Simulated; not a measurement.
Program: an electronic-structure code. Geometries: PBE0-D4/def2-TZVP. ΔE: electronic, gas phase. CCSD(T)/CBS adds triple-zeta CCSD(T) − MP2 to the extrapolated MP2 energy (def2 sets, frozen cores). This one scheme is used for every species. DFT in def2-TZVPP. def2 core potentials past Kr. For Ga, In outer-core shells are correlated without core-valence functions, which leaves a few kJ/mol of doubt a bond. Scalar relativity is left out up to krypton. Each species was taken in one conformer, which may not be the lowest. Close contacts that the SMILES don't draw, and that count in the energies: In···N 2.39 Å in `N[SiH2][NH][InH2]`.

Consider the redistribution: `[OH][GaH][NH][InH2]` + `CO[SiH2]N` → `C[O][GaH][OH]` + `N[SiH2][NH][InH2]`.

| level | ΔE (kcal/mol) |
| --- | --- |
| PBE-D4 | 2.4 |
| PBE | 3.3 |
| CCSD/def2-TZVPP | 2.7 |
| CCSD(T)/def2-TZVPP | 2.3 |

Q: What does CCSD(T)/CBS give? (Estimate.)

A: The calculation gave: +2.1 kcal/mol. The listed levels differ from it by 0.3, 1.2, 0.6, 0.2 kcal/mol.

Largest T1 diagnostic among the species: 0.016.

The D4 term adds −1.4 kcal/mol with B3LYP and −0.7 kcal/mol with PBE0; it sums over pairs of atoms, weighted by their polarisabilities, and B3LYP, whose exchange is more repulsive, gets the larger term. In def2-TZVPP, CCSD(T) changes the Hartree–Fock value by −2.7 kcal/mol (the triples alone add −0.5 kcal/mol) and MP2 changes it by −2.4 kcal/mol.

B3LYP here is the variant with VWN-RPA as its local correlation; programs differ in this.

CCSD(T)/CBS has its own doubt, a few kJ/mol and more with outer-core shells, so smaller differences from it don't rank the levels.

Wall times of runs on species here (9 to 11 atoms): PBE-D4/def2-TZVPP single point (4 runs), 2.4 to 4.5 s each on 2 to 4 threads; PBE0-D4/def2-TZVP vibrational analysis (3 runs), 2.4 to 4.5 min each on 2 to 4 threads, plus one NVIDIA H100 GPU for one of the runs. They ran on various AMD EPYC and Arm Neoverse processors. The hosts and some GPUs were shared, so the times are rough. The program was a development build.
